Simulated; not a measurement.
Stretching the Ge1–H2 bond in ClGeH (SMILES [Cl][GeH]) (multiplicity 1 held, fragments rigid). Energies count from the point at 1.606 Å.
Geometry at that point (charge 0, multiplicity 1):
```xyz
3

Ge     0.5286    -0.1625     0.5049
H      1.6204    -0.3833    -0.6516
Cl    -1.0904     0.3284    -0.9121
```

R- and RO- levels are restricted; in cc, def2 and unpolarised 6-31G sets they are followed outwards from rest. U- levels take the lowest unrestricted solution at each point, which mixes spins at long bonds. Levels need not reach the same state.

Correlated levels freeze the cores. Filled d and f shells under p-block atoms count as core.

Codes used: the program with Gaussian orbitals.

**Question.** One of these levels gives 3.271 eV for the energy at R = 5.138 Å. Which?
A) U-SCS-MP2/def2-SVP
B) U-HF/def2-SVP
C) R-HF/def2-SVP
D) R-CCSD/def2-SVP

**Answer.** D, R-CCSD/def2-SVP. The others give 6.289 (R-HF/def2-SVP), 2.159 (U-HF/def2-SVP), 2.842 (U-SCS-MP2/def2-SVP). With the bond pulled this far, CCSD on a restricted closed-shell reference ends too high: the 3.271 eV reflects a failure of the method and is not the bond's true energy.

Doubts at one or more of the structures used: a restricted determinant that unrestricted orbitals would lower (R-HF/def2-SVP, R-CCSD/def2-SVP); a spin-contaminated determinant (U-HF/def2-SVP, U-SCS-MP2/def2-SVP); other coupled-cluster roots lie near (R-CCSD/def2-SVP); T1 above 0.05 (R-CCSD/def2-SVP).
